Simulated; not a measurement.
Trend from Tl3+ to U3+: ionisation energy by Delta-SCF between NIST ground configurations, and size. Method: Dirac Kohn-Sham, PBEsol, spin-unpolarised, spherical densities, finite nucleus; open shells fill j = l - 1/2 first; Fermi nuclear charge, rms radius of each element as measured or else 0.836 A^(1/3) + 0.57 fm; computed with a radial shooting solver on a logarithmic mesh with Libxc functionals.

species       configuration  IE (eV)  NIST (eV)       kind   -e(HOMO) (eV)  outermost  <r> outermost (bohr)  r at 0.001 e/bohr^3 (bohr)
Tl3+         [Xe] 4f14 5d10   50.814      51.14       exp.  43.405 (5d5/2)      5d5/2                  1.36                        3.20
Pb3+     [Xe] 4f14 5d10 6s1   42.688     42.333       exp.  37.503 (6s1/2)      6s1/2                  2.09                        3.38
Bi3+                   [Hg]   45.444       45.4       exp.  40.042 (6s1/2)      6s1/2                  2.01                        3.45
Po3+               [Hg] 6p1   37.366         36     theory  32.424 (6p1/2)      6p1/2                  2.20                        3.60
At3+               [Hg] 6p2   39.989     39.650  semi-emp.  34.829 (6p1/2)      6p1/2                  2.11                        3.65
Rn3+               [Hg] 6p3   37.776         37     theory  32.890 (6p3/2)      6p3/2                  2.23                        3.72
Fr3+               [Hg] 6p4   40.166         39     theory  35.084 (6p3/2)      6p3/2                  2.14                        3.73
Ra3+               [Hg] 6p5   42.508         41     theory  37.240 (6p3/2)      6p3/2                  2.06                        3.72
Ac3+                   [Rn]   44.818         45  semi-emp.  39.371 (6p3/2)      6p3/2                  1.98                        3.69
Th3+               [Rn] 5f1   29.452      28.65       exp.  22.864 (5f5/2)      6p3/2                  1.93                        3.67
Pa3+               [Rn] 5f2   31.201       30.9  semi-emp.  24.435 (5f5/2)      6p3/2                  1.89                        3.64
U3+                [Rn] 5f3   32.827         37       exp.  25.882 (5f5/2)      6p3/2                  1.85                        3.60

Reference values: NIST Atomic Spectra Database (exp. = measured, semi-emp. = semi-empirical, theory = theoretical value adopted there). Spin polarisation and multiplet splitting are left out, so open shells lie too high by an amount that depends on their filling.

Beside tabulated values, note that spin-unpolarised runs miss the spin-polarisation part of the exchange energy of open shells.

Time and hardware: 24 timed runs behind this took 0.14 to 0.18 s of wall time each (median 0.16 s), on one thread (processor not recorded).
